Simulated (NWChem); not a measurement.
```
                      SMILES  formula  geometry optimised at
-  -------------------------  -------  ---------------------
A                 [F][Sr][F]     SrF2          PBE0/def2-SVP
B               [Cl][Hg][Cl]    HgCl2          PBE0/def2-SVP
C               [Cl][Sr][Cl]    SrCl2          PBE0/def2-SVP
D  [CH3][Re](=[O])(=[O])=[O]  CH3O3Re    PBE-D3(BJ)/def2-SVP
```

Rank by dipole moment, lowest first, as NWChem gives it at PW91/def2-SVP; def2 core potentials past Kr.

B (0.00 D), D (3.16 D), C (4.13 D), A (5.65 D)
